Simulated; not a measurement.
Species: B23N23H52 rod of 10 cages (charge 0, multiplicity 1).

The numbers are results of an electronic-structure code with PBE-D3(BJ)/def2-SVP, not measurements. No frequencies were computed at this level.

Input:
```yaml
crystal:
  periodic: [false, false, false]
  atoms:
    - { symbol: B, position_ang: [1.344403, -0.466822, -0.414527] }
    - { symbol: N, position_ang: [0.462571, -1.342985, 0.45944] }
    - { symbol: N, position_ang: [0.446025, 0.443407, -1.321242] }
    - { symbol: N, position_ang: [2.301886, 0.444749, 0.491356] }
    - { symbol: B, position_ang: [-0.420411, -2.270818, -0.465524] }
    - { symbol: B, position_ang: [-0.442986, -0.441741, -2.247914] }
    - { symbol: B, position_ang: [-0.516255, -0.424796, 1.39436] }
    - { symbol: B, position_ang: [-0.478694, 1.394405, -0.435763] }
    - { symbol: B, position_ang: [1.37445, 1.317918, -2.229324] }
    - { symbol: B, position_ang: [1.365336, 1.345583, 1.387062] }
    - { symbol: B, position_ang: [3.149969, 1.324876, -0.462104] }
    - { symbol: N, position_ang: [-1.385202, -1.350702, -1.348546] }
    - { symbol: N, position_ang: [-1.377923, 0.483725, 0.477337] }
    - { symbol: N, position_ang: [0.497538, 0.45864, 2.252108] }
    - { symbol: N, position_ang: [0.464293, 2.272669, 0.458522] }
    - { symbol: N, position_ang: [2.29915, 2.266071, -1.321319] }
    - { symbol: B, position_ang: [-2.257483, -0.472685, -0.424436] }
    - { symbol: B, position_ang: [1.363096, 3.161285, -0.454412] }
    - { symbol: N, position_ang: [-1.352874, -3.164222, 0.458336] }
    - { symbol: N, position_ang: [-1.3851, -1.36028, 2.288827] }
    - { symbol: N, position_ang: [2.293865, 2.284546, 2.262144] }
    - { symbol: N, position_ang: [4.097789, 2.240975, 0.464688] }
    - { symbol: B, position_ang: [-2.277668, -2.240032, -2.255778] }
    - { symbol: B, position_ang: [-2.272449, -2.254353, 1.363245] }
    - { symbol: B, position_ang: [3.166872, 3.137239, -2.227226] }
    - { symbol: B, position_ang: [3.150803, 3.234087, 1.361986] }
    - { symbol: N, position_ang: [-3.161997, -1.379682, 0.460052] }
    - { symbol: N, position_ang: [2.292087, 4.053073, 0.480802] }
    - { symbol: B, position_ang: [-2.257571, -4.082114, -0.466354] }
    - { symbol: B, position_ang: [4.963195, 3.14284, -0.446442] }
    - { symbol: N, position_ang: [-3.167973, -3.155351, -1.361974] }
    - { symbol: N, position_ang: [4.086404, 4.110891, -1.332113] }
    - { symbol: B, position_ang: [-4.074116, -2.271336, -0.423752] }
    - { symbol: B, position_ang: [3.175783, 4.991454, -0.457862] }
    - { symbol: N, position_ang: [-3.13445, -3.181068, 2.252127] }
    - { symbol: N, position_ang: [4.090856, 4.100019, 2.254609] }
    - { symbol: N, position_ang: [-3.160438, -4.996458, 0.477662] }
    - { symbol: N, position_ang: [5.877939, 4.069673, 0.422905] }
    - { symbol: B, position_ang: [-4.061877, -4.080201, -2.237713] }
    - { symbol: B, position_ang: [-4.037074, -4.034544, 1.410728] }
    - { symbol: B, position_ang: [4.996571, 4.991217, 1.371667] }
    - { symbol: N, position_ang: [-4.987765, -3.170522, 0.428253] }
    - { symbol: N, position_ang: [4.058283, 5.895238, 0.452991] }
    - { symbol: B, position_ang: [-4.055024, -5.893643, -0.431071] }
    - { symbol: N, position_ang: [-4.952808, -4.965748, -1.309837] }
    - { symbol: B, position_ang: [-5.885408, -4.042453, -0.433708] }
    - { symbol: H, position_ang: [2.061951, -1.158018, -1.133557] }
    - { symbol: H, position_ang: [1.077321, -1.936104, 1.093742] }
    - { symbol: H, position_ang: [2.851308, -0.161458, 1.102593] }
    - { symbol: H, position_ang: [0.217285, -2.973522, -1.099664] }
    - { symbol: H, position_ang: [0.240319, -1.128135, -2.957826] }
    - { symbol: H, position_ang: [-1.097609, 0.254564, -2.917747] }
    - { symbol: H, position_ang: [-1.150378, 2.027679, -1.115329] }
    - { symbol: H, position_ang: [2.065735, 0.682092, -2.986577] }
    - { symbol: H, position_ang: [0.700465, 2.06061, -2.926003] }
    - { symbol: H, position_ang: [3.863079, 0.682375, -1.149894] }
    - { symbol: H, position_ang: [-1.976493, 1.069062, 1.091666] }
    - { symbol: H, position_ang: [-0.132909, 1.032643, 2.870518] }
    - { symbol: H, position_ang: [1.048233, -0.153631, 2.89547] }
    - { symbol: H, position_ang: [-0.162849, 2.880368, 1.080922] }
    - { symbol: H, position_ang: [-2.940202, 0.226782, -1.149272] }
    - { symbol: H, position_ang: [0.673749, 3.849553, -1.116896] }
    - { symbol: H, position_ang: [-0.723005, -3.772738, 1.07009] }
    - { symbol: H, position_ang: [-1.979083, -0.739322, 2.916824] }
    - { symbol: H, position_ang: [-0.784588, -1.989845, 2.869496] }
    - { symbol: H, position_ang: [1.666722, 2.880138, 2.918514] }
    - { symbol: H, position_ang: [2.873813, 1.640692, 2.881383] }
    - { symbol: H, position_ang: [4.666205, 1.652693, 1.0712] }
    - { symbol: H, position_ang: [-1.567345, -2.964339, -2.917111] }
    - { symbol: H, position_ang: [-2.998737, -1.580189, -2.957184] }
    - { symbol: H, position_ang: [3.875191, 2.461224, -2.963376] }
    - { symbol: H, position_ang: [2.500707, 3.825251, -2.963277] }
    - { symbol: H, position_ang: [-3.772914, -0.710773, 1.088623] }
    - { symbol: H, position_ang: [1.674137, 4.695519, 1.064209] }
    - { symbol: H, position_ang: [-1.535947, -4.782928, -1.154905] }
    - { symbol: H, position_ang: [5.65492, 2.501511, -1.159014] }
    - { symbol: H, position_ang: [4.664747, 4.684748, -1.940339] }
    - { symbol: H, position_ang: [-4.739689, -1.569019, -1.124173] }
    - { symbol: H, position_ang: [2.458479, 5.673353, -1.116728] }
    - { symbol: H, position_ang: [-3.779529, -2.558312, 2.872826] }
    - { symbol: H, position_ang: [-2.564172, -3.78927, 2.921744] }
    - { symbol: H, position_ang: [3.467324, 4.700016, 2.845703] }
    - { symbol: H, position_ang: [4.702223, 3.470008, 2.891742] }
    - { symbol: H, position_ang: [-2.559204, -5.608073, 1.10472] }
    - { symbol: H, position_ang: [6.482533, 3.477372, 1.077179] }
    - { symbol: H, position_ang: [6.495875, 4.666022, -0.129421] }
    - { symbol: H, position_ang: [-3.377194, -4.764645, -2.941103] }
    - { symbol: H, position_ang: [-4.747749, -3.393881, -2.936663] }
    - { symbol: H, position_ang: [-4.756285, -4.751754, 2.062244] }
    - { symbol: H, position_ang: [5.669185, 5.685818, 2.044104] }
    - { symbol: H, position_ang: [-5.606007, -2.511844, 1.105737] }
    - { symbol: H, position_ang: [3.506241, 6.487737, 1.090545] }
    - { symbol: H, position_ang: [4.675851, 6.485506, -0.13469] }
    - { symbol: H, position_ang: [-3.39163, -6.594839, -1.121942] }
    - { symbol: H, position_ang: [-4.776239, -6.563817, 0.253945] }
    - { symbol: H, position_ang: [-5.599421, -5.566655, -1.926789] }
    - { symbol: H, position_ang: [-6.57017, -3.387056, -1.132342] }
    - { symbol: H, position_ang: [-6.555519, -4.778784, 0.260945] }
basis:
  gaussian: { orbitals: def2-svp }
hamiltonian:
  xc: pbe
  dispersion: d3bj
relax:
  max_steps: 150
  f_tol: 0.02
scf:
  lower_state_search: "off"
```

Output:

```
[...]
reference -50609.94281974 eV, -1859.8810939742 hartree; 164, 164 occupied and 740, 740 virtual orbitals, 10514 factors
relax step   3: F+E_penalty+E_count = -50615.33125093 eV  Δ(F+E_penalty+E_count) = -9.271e-1 eV  max|allowed force component| = 7.515e-1 eV/Å  Δτ_max = 0.1308 Å  (39 SCF iters, accepted)
these checks for a lower state are left out or cut short: stability, starts, cluster_reference, orbital_swaps, neighbouring_geometries, increment
10514 factors; their error is unknown
mean field -50610.02001380 eV, -1859.8839308037 hartree, gradient 1.6e-6 eV, S^2 0.000000; 0 other end points of the search recorded, 0 dependent functions left out
reference -50610.02011874 eV, -1859.8839346599 hartree; 164, 164 occupied and 740, 740 virtual orbitals, 10514 factors
relax step   4: F+E_penalty+E_count = -50615.40246663 eV  Δ(F+E_penalty+E_count) = -7.122e-2 eV  max|allowed force component| = 5.411e-1 eV/Å  Δτ_max = 0.1029 Å  (37 SCF iters, accepted)
these checks for a lower state are left out or cut short: stability, starts, cluster_reference, orbital_swaps, neighbouring_geometries, increment
10514 factors; their error is unknown
mean field -50610.16242583 eV, -1859.8891643490 hartree, gradient 7.3e-6 eV, S^2 0.000000; 0 other end points of the search recorded, 0 dependent functions left out
reference -50610.16253110 eV, -1859.8891682177 hartree; 164, 164 occupied and 740, 740 virtual orbitals, 10514 factors
relax step   5: F+E_penalty+E_count = -50615.52902837 eV  Δ(F+E_penalty+E_count) = -1.266e-1 eV  max|allowed force component| = 1.003e-1 eV/Å  Δτ_max = 0.0609 Å  (32 SCF iters, accepted)
these checks for a lower state are left out or cut short: stability, starts, cluster_reference, orbital_swaps, neighbouring_geometries, increment
10514 factors; their error is unknown
mean field evaluation 64: about -50610.5737 eV, gradient 6.2e-3 eV
mean field -50610.16015597 eV, -1859.8890809331 hartree, gradient 1.8e-6 eV, S^2 0.000000; 0 other end points of the search recorded, 0 dependent functions left out
reference -50610.16026119 eV, -1859.8890848001 hartree; 164, 164 occupied and 740, 740 virtual orbitals, 10514 factors
relax step   6: F+E_penalty+E_count = -50615.53197653 eV  Δ(F+E_penalty+E_count) = -2.948e-3 eV  max|allowed force component| = 7.540e-2 eV/Å  Δτ_max = 0.0106 Å  (29 SCF iters, accepted)
these checks for a lower state are left out or cut short: stability, starts, cluster_reference, orbital_swaps, neighbouring_geometries, increment
10514 factors; their error is unknown
mean field -50610.16300086 eV, -1859.8891854809 hartree, gradient 2.4e-6 eV, S^2 0.000000; 0 other end points of the search recorded, 0 dependent functions left out
reference -50610.16310613 eV, -1859.8891893496 hartree; 164, 164 occupied and 740, 740 virtual orbitals, 10514 factors
relax step   7: F+E_penalty+E_count = -50615.53298895 eV  Δ(F+E_penalty+E_count) = -1.012e-3 eV  max|allowed force component| = 3.172e-2 eV/Å  Δτ_max = 0.0058 Å  (24 SCF iters, accepted)
these checks for a lower state are left out or cut short: stability, starts, cluster_reference, orbital_swaps, neighbouring_geometries, increment
10514 factors; their error is unknown
mean field -50610.16423609 eV, -1859.8892308748 hartree, gradient 2.3e-6 eV, S^2 0.000000; 0 other end points of the search recorded, 0 dependent functions left out
reference -50610.16434140 eV, -1859.8892347450 hartree; 164, 164 occupied and 740, 740 virtual orbitals, 10514 factors
relax step   8: F+E_penalty+E_count = -50615.53322150 eV  Δ(F+E_penalty+E_count) = -2.325e-4 eV  max|allowed force component| = 6.049e-3 eV/Å  Δτ_max = 0.0059 Å  (24 SCF iters, accepted)
Total energy: -50615.53332681 eV, -1860.0865413196 hartree
Atom 0 at     1.338822    -0.449670    -0.511793 Å, force    -0.000387     0.000214    -0.004202 eV/Å
Atom 1 at     0.429184    -1.317620     0.470381 Å, force     0.006049     0.000461     0.001145 eV/Å
Atom 2 at     0.467629     0.464442    -1.344502 Å, force    -0.000281    -0.000890     0.003244 eV/Å
Atom 3 at     2.284648     0.535304     0.472140 Å, force     0.003473     0.000552     0.002035 eV/Å
Atom 4 at    -0.517686    -2.305334    -0.507553 Å, force    -0.001150    -0.002775    -0.001207 eV/Å
Atom 5 at    -0.486832    -0.491255    -2.302010 Å, force    -0.001154     0.001921     0.001445 eV/Å
Atom 6 at    -0.459388    -0.460823     1.340623 Å, force    -0.001834    -0.000558    -0.002949 eV/Å
Atom 7 at    -0.446530     1.336505    -0.512705 Å, force    -0.000186    -0.002578    -0.003543 eV/Å
Atom 8 at     1.360389     1.356659    -2.303924 Å, force     0.000870     0.001908     0.000861 eV/Å
Atom 9 at     1.397542     1.395501     1.344239 Å, force    -0.002549    -0.000832    -0.002246 eV/Å
Atom 10 at     3.193177     1.398886    -0.504475 Å, force    -0.000948    -0.000555    -0.002153 eV/Å
Atom 11 at    -1.388568    -1.390602    -1.344043 Å, force    -0.001588    -0.000723    -0.000431 eV/Å
Atom 12 at    -1.315342     0.427771     0.469634 Å, force     0.000082     0.004562     0.002231 eV/Å
Atom 13 at     0.496208     0.494906     2.294695 Å, force     0.003334     0.002805     0.002495 eV/Å
Atom 14 at     0.538007     2.282442     0.471130 Å, force     0.000793     0.002958     0.001500 eV/Å
Atom 15 at     2.319008     2.315139    -1.338195 Å, force    -0.001710     0.001011     0.000749 eV/Å
Atom 16 at    -2.302367    -0.518941    -0.508279 Å, force    -0.002046     0.000094    -0.002336 eV/Å
Atom 17 at     1.402356     3.190177    -0.505655 Å, force     0.000767    -0.001305    -0.000943 eV/Å
Atom 18 at    -1.424993    -3.171326     0.473956 Å, force     0.004099     0.000153     0.000869 eV/Å
Atom 19 at    -1.350903    -1.351445     2.295904 Å, force     0.000703     0.000307     0.003783 eV/Å
Atom 20 at     2.343438     2.341492     2.295058 Å, force     0.002587     0.002680     0.001195 eV/Å
Atom 21 at     4.143800     2.384610     0.480091 Å, force     0.000884    -0.000113    -0.000042 eV/Å
Atom 22 at    -2.334586    -2.342842    -2.294042 Å, force     0.000742    -0.001010     0.003542 eV/Å
Atom 23 at    -2.321121    -2.322418     1.349110 Å, force    -0.000883    -0.000819    -0.000701 eV/Å
Atom 24 at     3.191610     3.186629    -2.291037 Å, force    -0.000198    -0.000983    -0.000025 eV/Å
Atom 25 at     3.257237     3.254973     1.367359 Å, force    -0.001673    -0.000731    -0.000962 eV/Å
Atom 26 at    -3.168255    -1.426914     0.471343 Å, force    -0.001020     0.002906     0.000645 eV/Å
Atom 27 at     2.387523     4.141170     0.478912 Å, force     0.000397    -0.000016     0.001757 eV/Å
Atom 28 at    -2.370157    -4.170680    -0.482209 Å, force    -0.003495    -0.002564    -0.002652 eV/Å
Atom 29 at     5.071136     3.243235    -0.458537 Å, force     0.000321     0.000396    -0.001494 eV/Å
Atom 30 at    -3.242591    -3.250422    -1.340988 Å, force     0.000892     0.001324     0.001865 eV/Å
Atom 31 at     4.153885     4.149844    -1.287767 Å, force    -0.001982    -0.002897     0.001639 eV/Å
Atom 32 at    -4.166142    -2.374875    -0.485807 Å, force    -0.001042    -0.003074    -0.002598 eV/Å
Atom 33 at     3.246791     5.067836    -0.459832 Å, force    -0.000303    -0.000731    -0.001559 eV/Å
Atom 34 at    -3.194212    -3.194548     2.295668 Å, force    -0.002461    -0.000694    -0.002401 eV/Å
Atom 35 at     4.181840     4.180510     2.315033 Å, force    -0.001245    -0.000512     0.000992 eV/Å
Atom 36 at    -3.279034    -5.032506     0.481599 Å, force    -0.000311     0.001393    -0.000278 eV/Å
Atom 37 at     5.976847     4.201044     0.536121 Å, force     0.000046    -0.001550     0.000141 eV/Å
Atom 38 at    -4.169102    -4.171109    -2.265655 Å, force    -0.000208    -0.000419    -0.002866 eV/Å
Atom 39 at    -4.201590    -4.200442     1.381465 Å, force     0.000280     0.000032    -0.002315 eV/Å
Atom 40 at     5.140097     5.138035     1.467633 Å, force     0.000138    -0.000020    -0.001303 eV/Å
Atom 41 at    -5.030478    -3.276402     0.480549 Å, force     0.000571     0.000681     0.000731 eV/Å
Atom 42 at     4.204077     5.974286     0.534682 Å, force    -0.001022    -0.001512    -0.000208 eV/Å
Atom 43 at    -4.197478    -6.029494    -0.429583 Å, force    -0.001679     0.001164    -0.001722 eV/Å
Atom 44 at    -5.067761    -5.062033    -1.300231 Å, force     0.002242     0.001363     0.004905 eV/Å
Atom 45 at    -6.034016    -4.193878    -0.425441 Å, force     0.001821    -0.002183    -0.001610 eV/Å
Atom 46 at     2.123020    -1.172692    -1.100344 Å, force    -0.000047     0.001156     0.000996 eV/Å
Atom 47 at     1.033921    -1.971236     0.987308 Å, force    -0.001861    -0.000829     0.000882 eV/Å
Atom 48 at     2.888232    -0.117630     0.991532 Å, force    -0.000819    -0.001106     0.000798 eV/Å
Atom 49 at     0.267737    -3.027685    -1.097057 Å, force     0.000337    -0.000051    -0.000616 eV/Å
Atom 50 at     0.264232    -1.196042    -2.966150 Å, force     0.001015    -0.001023    -0.000452 eV/Å
Atom 51 at    -1.189785     0.259824    -2.968137 Å, force    -0.001414     0.000383    -0.001037 eV/Å
Atom 52 at    -1.169077     2.120441    -1.102120 Å, force     0.000639     0.000424     0.000035 eV/Å
Atom 53 at     2.119477     0.660556    -2.967166 Å, force     0.001219    -0.000813    -0.000160 eV/Å
Atom 54 at     0.664592     2.116008    -2.967305 Å, force     0.000222     0.000270     0.000193 eV/Å
Atom 55 at     3.977589     0.682673    -1.100348 Å, force     0.000877     0.000490     0.000205 eV/Å
Atom 56 at    -1.968823     1.032898     0.986116 Å, force    -0.001339    -0.001622     0.000538 eV/Å
Atom 57 at    -0.095797     1.071033     2.915886 Å, force    -0.000849    -0.000633     0.000095 eV/Å
Atom 58 at     1.071593    -0.097573     2.915900 Å, force    -0.001601    -0.001157     0.000490 eV/Å
Atom 59 at    -0.115053     2.886542     0.989778 Å, force    -0.000128    -0.000774     0.000389 eV/Å
Atom 60 at    -3.024508     0.266314    -1.098573 Å, force     0.000762    -0.000635     0.000551 eV/Å
Atom 61 at     0.686623     3.974455    -1.102325 Å, force     0.000761     0.000032    -0.000101 eV/Å
Atom 62 at    -0.825251    -3.827032     0.993130 Å, force    -0.000796     0.000328     0.000616 eV/Å
Atom 63 at    -1.953529    -0.786836     2.915193 Å, force    -0.000710     0.000418    -0.000623 eV/Å
Atom 64 at    -0.786407    -1.953465     2.916118 Å, force    -0.000170    -0.000415     0.000029 eV/Å
Atom 65 at     1.757474     2.923798     2.921270 Å, force    -0.000200    -0.000982    -0.000540 eV/Å
Atom 66 at     2.925853     1.755370     2.920983 Å, force    -0.000562    -0.000128    -0.000183 eV/Å
Atom 67 at     4.735630     1.728444     1.010146 Å, force    -0.000393     0.000018     0.000099 eV/Å
Atom 68 at    -1.589161    -3.053441    -2.961681 Å, force     0.000434    -0.001053    -0.001008 eV/Å
Atom 69 at    -3.044965    -1.601786    -2.967050 Å, force    -0.001687     0.001242    -0.001444 eV/Å
Atom 70 at     3.986916     2.524017    -2.946475 Å, force    -0.000113     0.000193     0.000804 eV/Å
Atom 71 at     2.530098     3.981702    -2.947584 Å, force    -0.002688     0.000742    -0.001815 eV/Å
Atom 72 at    -3.826745    -0.828665     0.988868 Å, force     0.000843    -0.000517     0.000150 eV/Å
Atom 73 at     1.731122     4.733352     1.008299 Å, force     0.000144    -0.000074    -0.000352 eV/Å
Atom 74 at    -1.580202    -4.883429    -1.083281 Å, force     0.000154     0.000786     0.000389 eV/Å
Atom 75 at     5.857103     2.564686    -1.096939 Å, force    -0.000065    -0.000615    -0.000525 eV/Å
Atom 76 at     4.673931     4.669454    -2.005392 Å, force     0.001465     0.000795     0.001079 eV/Å
Atom 77 at    -4.875688    -1.585903    -1.091642 Å, force     0.000621     0.000369    -0.000025 eV/Å
Atom 78 at     2.568678     5.853287    -1.099378 Å, force    -0.000344    -0.000257     0.000046 eV/Å
Atom 79 at    -3.822804    -2.661034     2.912614 Å, force     0.000227     0.000658     0.000960 eV/Å
Atom 80 at    -2.661133    -3.823648     2.912504 Å, force     0.001476     0.000410     0.001285 eV/Å
Atom 81 at     3.609678     4.764897     2.950804 Å, force     0.000799    -0.000119    -0.000054 eV/Å
Atom 82 at     4.765635     3.609453     2.952351 Å, force    -0.000743     0.000221    -0.000823 eV/Å
Atom 83 at    -2.709366    -5.695464     1.021517 Å, force    -0.000070     0.001273     0.000380 eV/Å
Atom 84 at     6.631148     3.615098     1.077258 Å, force     0.000538     0.001195     0.000229 eV/Å
Atom 85 at     6.604917     4.757100    -0.064856 Å, force    -0.000068     0.000493     0.000223 eV/Å
Atom 86 at    -3.459908    -4.897814    -2.977001 Å, force     0.000032    -0.000074     0.001139 eV/Å
Atom 87 at    -4.893570    -3.467055    -2.984907 Å, force    -0.000521     0.000192     0.001598 eV/Å
Atom 88 at    -4.830173    -4.827072     2.232449 Å, force     0.000108     0.000393     0.000229 eV/Å
Atom 89 at     5.826318     5.824696     2.216462 Å, force     0.001224     0.001244     0.000734 eV/Å
Atom 90 at    -5.690141    -2.702033     1.019588 Å, force     0.001891    -0.000853     0.000289 eV/Å
Atom 91 at     3.618138     6.629497     1.074697 Å, force     0.000497     0.000340     0.000426 eV/Å
Atom 92 at     4.760873     6.601401    -0.066605 Å, force     0.000564     0.000110     0.000271 eV/Å
Atom 93 at    -3.436925    -6.726019    -1.107376 Å, force     0.000212    -0.000032    -0.000185 eV/Å
Atom 94 at    -4.887556    -6.713815     0.340554 Å, force     0.000357     0.000056     0.000306 eV/Å
Atom 95 at    -5.651324    -5.643348    -1.913507 Å, force    -0.000000     0.000557    -0.001947 eV/Å
Atom 96 at    -6.730284    -3.431672    -1.101295 Å, force    -0.000426    -0.000012    -0.000341 eV/Å
Atom 97 at    -6.714121    -4.884014     0.347228 Å, force     0.000462     0.000146     0.000756 eV/Å
Dipole moment:     6.236809     6.235071     7.801648 e Å
Checks for a lower state left out: stability, starts, cluster_reference, orbital_swaps, neighbouring_geometries, increment
```

Cost: about 28 core-minutes (a rough figure).
